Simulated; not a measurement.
The gradient vanishes at this geometry of SnH3(NH2) (point group Cs).

```xyz
7

Sn    -0.0184     0.0000    -0.7914
N      0.0100     0.0000     1.2266
H     -0.8192     0.0000     1.8055
H      0.8728     0.0000     1.7540
H      1.6347     0.0000    -1.2551
H     -0.8400     1.4030    -1.3698
H     -0.8400    -1.4030    -1.3698
```
Charge 0, spin multiplicity 1.

Q: Minimum or saddle, according to PBE-D3(BJ)/def2-TZVP with def2 ECPs, restricted?

A: First-order saddle, 478i cm⁻¹. Harmonic wavenumbers (cm⁻¹): 478i, 61, 443, 502, 602, 673 (the lowest ones). The lowest imaginary mode moves mainly H4, H3. Stepping along it and relaxing lowers the energy by 10.48 kJ/mol: the bonds are kept, in a shape that is tetrahedral (that point against this one: N–Sn 2.06 against 2.02 Å; sorted bond angles differing by up to 13°; H–N–Sn–H torsions 59/62/179° against 0/60/120/180°), and the point group is then Cs (minimum). The finite-difference Hessian keeps the D3 coordination weights fixed.
